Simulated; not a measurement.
The thulium ion Tm+, 68 electrons, occupied as [Xe] 4f13 6s1.

Calculated with a radial shooting solver on a logarithmic mesh with Libxc functionals: scalar-relativistic Kohn-Sham, LDA (Slater exchange, Perdew-Wang correlation), spin-unpolarised, spherical densities, finite nucleus; Fermi nuclear charge, rms radius 5.2256 fm.

Energy parts (eV):
| part | energy |
|---|---|
| total | -368913.58 |
| kinetic | 400793.92 |
| electron-nucleus | -906422.71 |
| Hartree | 144239.71 |
| exchange-correlation | -7524.50 |

Orbitals (lengths in bohr, moments of r in powers of bohr):
orbital,occ.,eigenvalue (eV),<1/r>
1s,2,-59229.46,79.00
2s,2,-10000.18,18.41
2p,6,-8835.662,16.96
3s,2,-2252.133,6.793
3p,6,-1899.365,6.338
3d,10,-1462.465,6.008
4s,2,-448.4099,2.874
4p,6,-332.3967,2.626
4d,10,-178.1890,2.319
4f,13,-10.0623,1.689
5s,2,-60.3475,1.079
5p,6,-33.8557,0.8881
6s,1,-9.4405,0.3544

The highest occupied level is 6s at -9.441 eV. Summed over all electrons, <r^2> = 51.33 bohr^2, which gives a Langevin (diamagnetic) susceptibility term of -40.7 x 10^-6 cm^3/mol. For comparison, the ionisation energy in NIST's Atomic Spectra Database is 12.07 eV (semi-empirical). In exact Kohn-Sham theory the highest level is minus the ionisation energy, but local and semilocal functionals leave it too shallow, through self-interaction and a potential that decays too fast; potentials with the right tail come closer. The electron density at the nucleus is 9.982e+05 e/bohr^3 (large components only).

Beside tabulated values, note that spin-unpolarised runs miss the spin-polarisation part of the exchange energy of open shells.

Cost: the run behind this took 0.17 s on one thread (processor not recorded).
